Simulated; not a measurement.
Question: The actinium ion Ac15+, configuration [Xe] 4f14 5d6 (the NIST ground configuration). Calculated with a radial shooting solver on a logarithmic mesh with Libxc functionals: scalar-relativistic Kohn-Sham, PBE, spin-polarised, spherical densities, point nucleus; open shells are filled with parallel spins first (spin-orbit coupling, left out, can overturn this in heavy ions). Some entries of the table are withheld. Estimate them.

| orbital | occ. | eigenvalue (eV) | <1/r> (bohr^-1) |
|---|---|---|---|
| 1s up | 1 | -107399.6 | 116.0 |
| 1s down | 1 | -107399.6 | 116.0 |
| 2s up | 1 | -20049.57 | 27.31 |
| 2s down | 1 | -20048.72 | 27.31 |
| 2p up | 3 | -16871.83 | 23.16 |
| 2p down | 3 | -16871.10 | 23.16 |
| 3s up | 1 | -5201.250 | 10.09 |
| 3s down | 1 | -5200.888 | 10.09 |
| 3p up | 3 | -4311.684 | 8.911 |
| 3p down | 3 | -4311.286 | 8.911 |
| 3d up | 5 | -3503.337 | 8.300 |
| 3d down | 5 | -3502.689 | 8.300 |
| 4s up | 1 | -1491.423 | 4.392 |
| 4s down | 1 | -1490.635 | 4.391 |
| 4p up | 3 | -1200.079 | 3.892 |
| 4p down | 3 | -1199.345 | 3.892 |
| 4d up | 5 | -894.4462 | 3.517 |
| 4d down | 5 | -893.5743 | 3.518 |
| 4f up | 7 | -565.7284 | 3.171 |
| 4f down | 7 | -564.7412 | 3.175 |
| 5s up | 1 | -518.4252 | 1.988 |
| 5s down | 1 | -514.1777 | 1.998 |
| 5p up | 3 | (1) | 1.748 |
| 5p down | 3 | (2) | 1.755 |
| 5d up | 5 | -324.4166 | 1.504 |
| 5d down | 1 | -319.3067 | 1.505 |
| 6s up | 0 | (3) | 1.043 |
| 6s down | 0 | (4) | 1.034 |
| 6p up | 0 | (5) | 0.9328 |
| 6p down | 0 | (6) | 0.9261 |

Answer: 
(1) 5p up eigenvalue (eV): -426.7741
(2) 5p down eigenvalue (eV): -421.8933
(3) 6s up eigenvalue (eV): -249.8321
(4) 6s down eigenvalue (eV): -246.8690
(5) 6p up eigenvalue (eV): -215.7012
(6) 6p down eigenvalue (eV): -213.2478

The calculation behind this took 0.3 s on one thread (processor not recorded).
